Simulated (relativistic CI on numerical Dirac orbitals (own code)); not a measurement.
## One change at a time: Rg74+

Base calculation: Dirac-Coulomb-Breit CI, separate exchange-only KLI orbitals for each configuration, QED by a radiative potential, unscaled Slater integrals.

Configuration list (outside the closed core [Ar] 3d10): 4s2 4p6 4d, 4s2 4p6 4f, 4s2 4p5 4d2, 4s2 4p5 4d 4f, 4s 4p6 4d2, 4s 4p6 4d 4f, 4s2 4p6 5s, 4s2 4p6 5p, 4p6 4d3, 4p5 4d4, 4p5 4d3 4f, 4s 4p6 4f2, 4s 4p5 4f3, 4p6 4f3. Double excitations out of closed p, d and f shells are left out; levels of such configurations are missing from the list, as are those of other unlisted configurations, and high levels can miss mixing partners.

Variants: (1) one mean potential for all configurations. Shifts of the energy above 4s2 4p6 4d 2D_3/2, in eV, for the lowest level and the first level of each name with at least 55 % of one term (blank where a level changes its place among those of its configuration and J or its character, or is not in the variant):

```
               Level     Base    Δ(1)
   4s2 4p6 4d 2D_3/2    0.000   0.000
   4s2 4p6 4d 2D_5/2  156.698  +0.002
 4s2 4p5 4d2 4D°_1/2  300.802  -0.311
 4s2 4p5 4d2 4G°_9/2  452.204  -0.308
4s2 4p5 4d2 2H°_11/2  460.315  -0.309
 4s2 4p5 4d2 2G°_9/2  474.671  -0.311
 4s2 4p5 4d2 2P°_1/2  506.687  -0.314
  4s2 4p6 4f 2F°_5/2  535.902  -0.384
  4s2 4p6 4f 2F°_7/2  558.243  -0.416
4s2 4p5 4d2 4G°_11/2  608.039  -0.305
4s2 4p5 4d 4f 4G_5/2  787.183  -0.714
4s2 4p5 4d 4f 4D_1/2  805.416  -0.717
```

At this charge energies of transitions that change n are usually good to better than 1 %, and those within a shell (Δn = 0) to a few per cent.

Ionisation energy from the two ground configurations alone: base 5743.93 eV.

LS names give the leading component of a level, which can be under half, so a name can repeat, a term be missing and a line seem to break the LS rules.

Of two timed runs behind this, the shorter needed 0.93 s of wall time and the longer 1.1 s, on one thread of Intel Xeon 6975P-C (Granite Rapids). The hosts were shared with other jobs.
